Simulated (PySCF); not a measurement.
Isomers of C8H10N2Si, from PBE0-D3(BJ)/def2-SVP geometry optimisation, gas phase in PySCF. One conformer each, no zero-point energy, no frequencies.

Question: Which is lowest in electronic energy at this level?
A. `[CH:1]#[C:2][CH2:3][C:4](=[CH2:5])[c:6]1[cH:7][n:8][cH:9][n:10]1[SiH3:11]` with C2–C3–C4–C5 -117°, C3–C4–C6–C7 28°: A = 1301, B = 759.0, C = 612.0 MHz, dipole 3.04 D
B. `[SiH3:1][CH2:2][c:3]1[cH:4][n:5]2[cH:6][cH:7][cH:8][cH:9][c:10]2[n:11]1` with Si1–C2–C3–C4 96°: A = 2846, B = 514.9, C = 473.2 MHz, dipole 3.11 D
C. `C=C(C)C#Cc1nccn1[SiH3]`: A = 1732, B = 524.9, C = 405.8 MHz, dipole 3.16 D
D. `[CH:1]#[C:2][c:3]1[cH:4][n:5]([SiH2:6][CH:7]2[CH2:8][CH2:9]2)[cH:10][n:11]1` with C4–N5–Si6–C7 -159°, N5–Si6–C7–C8 -151°: A = 3744, B = 420.3, C = 385.9 MHz, dipole 4.90 D
E. `[N:1]#[C:2][C:3]1([SiH2:4][n:5]2[cH:6][cH:7][cH:8][cH:9]2)[CH2:10][CH2:11]1` with C2–C3–Si4–N5 70°, C3–Si4–N5–C6 97°: A = 1735, B = 650.1, C = 563.9 MHz, dipole 4.29 D

Answer: B. That is `[SiH3]Cc1cn2ccccc2n1`, 24.7 kcal/mol below the next.

```
                 SMILES                                                                mapped SMILES      E (Eh)  relative (kcal/mol)  relative (kJ/mol)  dipole (D)
   [SiH3]Cc1cn2ccccc2n1      [SiH3:1][CH2:2][c:3]1[cH:4][n:5]2[cH:6][cH:7][cH:8][cH:9][c:10]2[n:11]1  -708.88416                  0.0                0.0        3.11
N#CC1([SiH2]n2cccc2)CC1  [N:1]#[C:2][C:3]1([SiH2:4][n:5]2[cH:6][cH:7][cH:8][cH:9]2)[CH2:10][CH2:11]1  -708.84473                 24.7              103.5        4.29
 C=C(C)C#Cc1nccn1[SiH3]     [CH2:1]=[C:2]([CH3:3])[C:4]#[C:5][c:6]1[n:7][cH:8][cH:9][n:10]1[SiH3:11]  -708.80571                 49.2              206.0        3.16
C#Cc1cn([SiH2]C2CC2)cn1  [CH:1]#[C:2][c:3]1[cH:4][n:5]([SiH2:6][CH:7]2[CH2:8][CH2:9]2)[cH:10][n:11]1  -708.79798                 54.1              226.2        4.90
 C#CCC(=C)c1cncn1[SiH3]    [CH:1]#[C:2][CH2:3][C:4](=[CH2:5])[c:6]1[cH:7][n:8][cH:9][n:10]1[SiH3:11]  -708.78887                 59.8              250.2        3.04
```

As drawn, the lowest has an Si–C bond, which the highest lacks; the highest has a C≡C bond and a C=C bond outside aromatic rings, which the lowest lacks.

Run times: 5 timed runs behind this (PBE0-D3(BJ)/def2-SVP geometry optimisation; inputs of 21 atoms) took 3.1 to 8 min of wall time each (median 3.8 min), on one thread of Arm Neoverse N1 or Arm Neoverse V2. The hosts were shared, so the times are rough.
